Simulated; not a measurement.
Molecular dynamics of C2H8OSi2

Input file:

```yaml
crystal:
  periodic: [false, false, false]
  atoms:
    - { symbol: C, position_ang: [-2.11465, -0.720782, 0.250948] }
    - { symbol: O, position_ang: [-0.815955, -0.486306, 0.901567] }
    - { symbol: C, position_ang: [-0.018382, 0.438244, 0.114669] }
    - { symbol: Si, position_ang: [1.431096, -0.068928, -1.073628] }
    - { symbol: Si, position_ang: [1.659857, 0.824161, 0.890176] }
    - { symbol: H, position_ang: [-2.74011, 0.139333, -0.007646] }
    - { symbol: H, position_ang: [-1.910573, -1.284556, -0.663805] }
    - { symbol: H, position_ang: [-2.701397, -1.356668, 0.902286] }
    - { symbol: H, position_ang: [-0.606276, 1.31165, -0.259973] }
    - { symbol: H, position_ang: [1.83593, 0.788872, -2.176452] }
    - { symbol: H, position_ang: [1.713118, -1.464365, -1.318677] }
    - { symbol: H, position_ang: [2.042381, 2.204391, 1.032324] }
    - { symbol: H, position_ang: [1.815867, 0.11069, 2.129518] }
basis:
  gaussian: { orbitals: STO-3G }
hamiltonian:
  xc: pbe0
md:
  timestep: 0.5
  n_steps: 266
  ensemble: nvt_nose_hoover
  temperature: 400.0
  initial_velocities: maxwell_boltzmann
  seed: 706804
  nose_hoover: { tau: 50.0, chain_length: 5 }
scf:
  lower_state_search: "off"
```

Launched with:

```bash
$ dft run input.yaml --threads 1 --pin off --max-ram 2048MiB --backend cpu --events-out ev --progress --plain --runs-dir out
```

It goes on from the last frame of an earlier run, with new velocities.

Output, in part (one step line in 9, the closing report, with atoms numbered from 0):

```
md step     0: t =     0.00 fs  T =   400.0 K  F+E_penalty+E_count = -19757.40425919 eV  E_kin = 0.568744 eV  conserved = -19756.83551520 eV  (13 SCF iters)
md step     9: t =     4.50 fs  T =   254.7 K  F+E_penalty+E_count = -19757.19575586 eV  E_kin = 0.362216 eV  conserved = -19756.83388999 eV  (19 SCF iters)
md step    18: t =     9.00 fs  T =   195.8 K  F+E_penalty+E_count = -19757.10923247 eV  E_kin = 0.278425 eV  conserved = -19756.83320887 eV  (19 SCF iters)
md step    27: t =    13.50 fs  T =   230.9 K  F+E_penalty+E_count = -19757.15481700 eV  E_kin = 0.328370 eV  conserved = -19756.83340435 eV  (19 SCF iters)
md step    36: t =    18.00 fs  T =   278.0 K  F+E_penalty+E_count = -19757.21400330 eV  E_kin = 0.395270 eV  conserved = -19756.83343864 eV  (19 SCF iters)
md step    45: t =    22.50 fs  T =   294.5 K  F+E_penalty+E_count = -19757.22646921 eV  E_kin = 0.418782 eV  conserved = -19756.83337101 eV  (19 SCF iters)
md step    54: t =    27.00 fs  T =   341.4 K  F+E_penalty+E_count = -19757.28066860 eV  E_kin = 0.485491 eV  conserved = -19756.83459096 eV  (19 SCF iters)
md step    63: t =    31.50 fs  T =   287.3 K  F+E_penalty+E_count = -19757.19001614 eV  E_kin = 0.408441 eV  conserved = -19756.83494461 eV  (19 SCF iters)
md step    72: t =    36.00 fs  T =   296.6 K  F+E_penalty+E_count = -19757.18960694 eV  E_kin = 0.421660 eV  conserved = -19756.83468951 eV  (19 SCF iters)
md step    81: t =    40.50 fs  T =   378.3 K  F+E_penalty+E_count = -19757.28393911 eV  E_kin = 0.537914 eV  conserved = -19756.83446726 eV  (19 SCF iters)
md step    90: t =    45.00 fs  T =   360.4 K  F+E_penalty+E_count = -19757.23190404 eV  E_kin = 0.512403 eV  conserved = -19756.83377385 eV  (19 SCF iters)
md step    99: t =    49.50 fs  T =   400.1 K  F+E_penalty+E_count = -19757.26146240 eV  E_kin = 0.568916 eV  conserved = -19756.83385547 eV  (19 SCF iters)
md step   108: t =    54.00 fs  T =   352.9 K  F+E_penalty+E_count = -19757.16480778 eV  E_kin = 0.501708 eV  conserved = -19756.83303477 eV  (19 SCF iters)
md step   117: t =    58.50 fs  T =   398.0 K  F+E_penalty+E_count = -19757.19994357 eV  E_kin = 0.565893 eV  conserved = -19756.83308804 eV  (19 SCF iters)
md step   126: t =    63.00 fs  T =   448.2 K  F+E_penalty+E_count = -19757.23960567 eV  E_kin = 0.637227 eV  conserved = -19756.83377269 eV  (19 SCF iters)
md step   135: t =    67.50 fs  T =   384.7 K  F+E_penalty+E_count = -19757.12480060 eV  E_kin = 0.546948 eV  conserved = -19756.83448107 eV  (19 SCF iters)
md step   144: t =    72.00 fs  T =   407.1 K  F+E_penalty+E_count = -19757.13417414 eV  E_kin = 0.578886 eV  conserved = -19756.83431382 eV  (19 SCF iters)
md step   153: t =    76.50 fs  T =   527.3 K  F+E_penalty+E_count = -19757.27667152 eV  E_kin = 0.749691 eV  conserved = -19756.83338870 eV  (19 SCF iters)
md step   162: t =    81.00 fs  T =   476.9 K  F+E_penalty+E_count = -19757.17982536 eV  E_kin = 0.678079 eV  conserved = -19756.83362959 eV  (19 SCF iters)
md step   171: t =    85.50 fs  T =   349.4 K  F+E_penalty+E_count = -19756.98269113 eV  E_kin = 0.496740 eV  conserved = -19756.83265668 eV  (19 SCF iters)
md step   180: t =    90.00 fs  T =   459.3 K  F+E_penalty+E_count = -19757.12450781 eV  E_kin = 0.653060 eV  conserved = -19756.83232188 eV  (19 SCF iters)
md step   189: t =    94.50 fs  T =   400.0 K  F+E_penalty+E_count = -19757.02820622 eV  E_kin = 0.568731 eV  conserved = -19756.83244544 eV  (19 SCF iters)
md step   198: t =    99.00 fs  T =   361.6 K  F+E_penalty+E_count = -19756.96774354 eV  E_kin = 0.514158 eV  conserved = -19756.83378134 eV  (19 SCF iters)
md step   207: t =   103.50 fs  T =   453.6 K  F+E_penalty+E_count = -19757.09196999 eV  E_kin = 0.644925 eV  conserved = -19756.83390955 eV  (19 SCF iters)
md step   216: t =   108.00 fs  T =   467.3 K  F+E_penalty+E_count = -19757.10602282 eV  E_kin = 0.664454 eV  conserved = -19756.83426597 eV  (19 SCF iters)
md step   225: t =   112.50 fs  T =   416.5 K  F+E_penalty+E_count = -19757.02944313 eV  E_kin = 0.592150 eV  conserved = -19756.83392710 eV  (19 SCF iters)
md step   234: t =   117.00 fs  T =   458.2 K  F+E_penalty+E_count = -19757.08518688 eV  E_kin = 0.651428 eV  conserved = -19756.83330395 eV  (19 SCF iters)
md step   243: t =   121.50 fs  T =   449.9 K  F+E_penalty+E_count = -19757.07178541 eV  E_kin = 0.639667 eV  conserved = -19756.83342612 eV  (19 SCF iters)
md step   252: t =   126.00 fs  T =   314.6 K  F+E_penalty+E_count = -19756.87716000 eV  E_kin = 0.447275 eV  conserved = -19756.83156215 eV  (19 SCF iters)
md step   261: t =   130.50 fs  T =   488.0 K  F+E_penalty+E_count = -19757.12344995 eV  E_kin = 0.693875 eV  conserved = -19756.83206157 eV  (19 SCF iters)
md step   266: t =   133.00 fs  T =   616.0 K  F+E_penalty+E_count = -19757.30844031 eV  E_kin = 0.875878 eV  conserved = -19756.83441039 eV  (19 SCF iters)
Total energy: -19757.30845904 eV, -726.0676938849 hartree
Atom 0 at    -1.802768    -0.886586    -0.051809 Å, force     1.053285     0.408589     0.829276 eV/Å
Atom 1 at    -0.839171    -0.352011     0.969351 Å, force    -0.527455    -0.042623    -1.491534 eV/Å
Atom 2 at    -0.034533     0.643256     0.216153 Å, force     0.895535    -1.994279     1.730417 eV/Å
Atom 3 at     1.165938    -0.117635    -0.994386 Å, force     1.417009     2.025301    -0.771509 eV/Å
Atom 4 at     1.780839     0.798476     0.897995 Å, force    -0.514743     0.605571    -1.007621 eV/Å
Atom 5 at    -2.494731    -0.080080    -0.308332 Å, force    -0.526999     0.190866    -0.427501 eV/Å
Atom 6 at    -1.328046    -1.276365    -0.988113 Å, force     0.014832     0.342398     0.490017 eV/Å
Atom 7 at    -2.355153    -1.711355     0.401082 Å, force    -0.289778    -0.292743     0.363844 eV/Å
Atom 8 at    -0.584496     1.495504    -0.118301 Å, force    -0.786613     1.278990    -0.242369 eV/Å
Atom 9 at     1.369899     0.798170    -2.143503 Å, force    -0.086472    -0.916588     0.490446 eV/Å
Atom 10 at     1.192298    -1.500455    -1.266605 Å, force    -0.139159    -0.867392    -0.249666 eV/Å
Atom 11 at     2.407053     2.129967     0.870090 Å, force    -0.434582    -0.574385     0.094034 eV/Å
Atom 12 at     2.103806     0.067941     2.087997 Å, force    -0.074861    -0.163706     0.192165 eV/Å
Dipole moment:     0.130156    -0.018289    -0.261388 e Å
```

The run went to its last step. The conserved energy stayed within 0.31 meV per atom of its start (net change 0.085 meV per atom), so the integration is sound. A run of 0.13 ps of so small a system gives no equilibrium averages. Limits of this set-up: minimal basis.

The same pairs are bonded in the first frame and the last. Pairs count as bonded within 1.25 times the sum of covalent radii (0.12 Å more for H–H).

Last frame:

```xyz
13
Properties=species:S:1:pos:R:3
C -1.803 -0.887 -0.052
O -0.839 -0.352 0.969
C -0.035 0.643 0.216
Si 1.166 -0.118 -0.994
Si 1.781 0.798 0.898
H -2.495 -0.080 -0.308
H -1.328 -1.276 -0.988
H -2.355 -1.711 0.401
H -0.585 1.496 -0.118
H 1.370 0.798 -2.143
H 1.192 -1.500 -1.267
H 2.407 2.130 0.870
H 2.104 0.068 2.088
```

Time of the run: 9 min on 1 thread of Intel(R) Xeon(R) Platinum 8488C (Sapphire Rapids) (shared host), peak memory 0.12 GiB.
